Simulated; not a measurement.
All-electron atom: As IV in [Ar] 3d10 4s2. All-electron calculation, scalar-relativistic Kohn-Sham, PBE, spin-polarised, spherical densities, finite nucleus; Fermi nuclear charge, rms radius 4.0968 fm. Program: a radial shooting solver on a logarithmic mesh with Libxc functionals.

Normalised radial functions P(r) = r R(r), r in bohr:

| r | 3p | 4p |
|---|---|---|
| 0.003372 | 0.0051 | 0.0016 |
| 0.004391 | 0.0083 | 0.0026 |
| 0.005718 | 0.0134 | 0.0042 |
| 0.007445 | 0.0217 | 0.0067 |
| 0.009773 | 0.0354 | 0.0110 |
| 0.01273 | 0.0564 | 0.0174 |
| 0.01657 | 0.0887 | 0.0274 |
| 0.02158 | 0.1370 | 0.0423 |
| 0.02832 | 0.2090 | 0.0646 |
| 0.03688 | 0.3049 | 0.0941 |
| 0.04802 | 0.4260 | 0.1314 |
| 0.06253 | 0.5615 | 0.1727 |
| 0.08207 | 0.6856 | 0.2099 |
| 0.1069 | 0.7374 | 0.2236 |
| 0.1392 | 0.6505 | 0.1926 |
| 0.1812 | 0.3636 | 0.0982 |
| 0.2378 | -0.1419 | -0.0631 |
| 0.3097 | -0.7280 | -0.2401 |
| 0.4033 | -1.2052 | -0.3579 |
| 0.5251 | -1.3786 | -0.3335 |
| 0.6838 | -1.2017 | -0.1347 |
| 0.8975 | -0.7998 | 0.2008 |
| 1.169 | -0.4095 | 0.5383 |
| 1.522 | -0.1532 | 0.7562 |
| 1.982 | -0.0389 | 0.7633 |
| 2.601 | -0.0056 | 0.5649 |
| 3.387 | -0.0004 | 0.3030 |
| 4.41 | 0.0000 | 0.1078 |
| 5.742 | 0.0000 | 0.0230 |

3p: eigenvalue -168.08 eV, 1 radial node at r = 0.222 bohr, <r> = 0.617 bohr, 90 % of the charge inside 0.946 bohr. 4p (empty): eigenvalue -32.873 eV, 2 radial nodes at r = 0.216, 0.769 bohr, <r> = 2.02 bohr, 90 % of the charge inside 2.98 bohr.

Timing: the run behind this took 0.19 s of wall time on one thread (processor not recorded).
